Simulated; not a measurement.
Problem. Isoelectronic series with 11 electrons, each ion in its NIST ground configuration. Method: Dirac Kohn-Sham, PBEsol, spin-unpolarised, spherical densities, finite nucleus; Fermi nuclear charge, rms radius of each element as measured or else 0.836 A^(1/3) + 0.57 fm; computed with a radial shooting solver on a logarithmic mesh with Libxc functionals. Total energies (hartree) and orbital eigenvalues (hartree):

| ion | configuration | E (hartree) | 3s1/2 | 2p3/2 |
|---|---|---|---|---|
| S5+ | [Ne] 3s1 | -391.50257 | -2.95496 | -8.66750 |
| Sc10+ | [Ne] 3s1 | -725.60191 | -8.73899 | -22.66898 |
| Ga20+ | [Ne] 3s1 | -1712.55828 | -28.91725 | -69.52954 |
| Kr25+ | [Ne] 3s1 | -2369.21677 | -43.39186 | -102.4032 |
| Nb30+ | [Ne] 3s1 | -3138.03034 | -60.87696 | -141.6032 |
| Pd35+ | [Ne] 3s1 | -4022.22068 | -81.45952 | -187.1626 |
| Sb40+ | [Ne] 3s1 | -5025.66498 | -105.2457 | -239.1212 |
| Ba45+ | [Ne] 3s1 | -6152.9864 | -132.3631 | -297.5254 |
| Pm50+ | [Ne] 3s1 | -7409.7004 | -162.9650 | -362.4285 |
| Dy55+ | [Ne] 3s1 | -8802.3226 | -197.2333 | -433.8903 |
| Lu60+ | [Ne] 3s1 | -10338.7479 | -235.3874 | -511.9774 |
| Os65+ | [Ne] 3s1 | -12028.4519 | -277.6909 | -596.7631 |
| Tl70+ | [Ne] 3s1 | -13882.7708 | -324.4599 | -688.3276 |
| Rn75+ | [Ne] 3s1 | -15915.2391 | -376.0735 | -786.7589 |
| Pa80+ | [Ne] 3s1 | -18143.7224 | -433.0184 | -892.1492 |

Estimate the row of Fe15+ ([Ne] 3s1).

Solution. E (hartree) -1165.40043; 3s1/2 -17.38362; 2p3/2 -42.95682.

Timing: 16 timed runs behind this needed 0.04 to 0.05 s of wall time each (median 0.04 s), on one thread (processor not recorded).
